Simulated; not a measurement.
Results at the PBE0-D4/def2-TZVP geometry: size of the dipole moment (ωB97M-V/def2-TZVPP) 2.55 D; size of the dipole moment (PBE/def2-TZVPP) 2.88 D; LUMO energy (ωB97M-V/def2-TZVPP) 0.38 eV.

Each molecule was computed in one conformer, which needn't be the lowest.

**Question.** Which molecule gave them?
A. `C#CC[SiH3]`
B. `N[PH][Zn][F]`
C. `C[CH]1[S][GeH2]1`
D. `[NH2][Al]([NH2])[SiH2][SiH3]`

**Answer.** B. The others give `C[CH]1[S][GeH2]1`: 2.23, 2.08, 1.39; `[NH2][Al]([NH2])[SiH2][SiH3]`: 1.93, 1.94, 1.15; `C#CC[SiH3]`: 0.68, 0.71, 1.99.

Wall times of runs on species here: PBE0-D4/def2-TZVP vibrational analysis (3 runs), 1.9 to 2.7 min each. They ran on 2 to 4 threads of various AMD EPYC, Arm Neoverse and Intel Xeon processors. Shared hosts; development build.
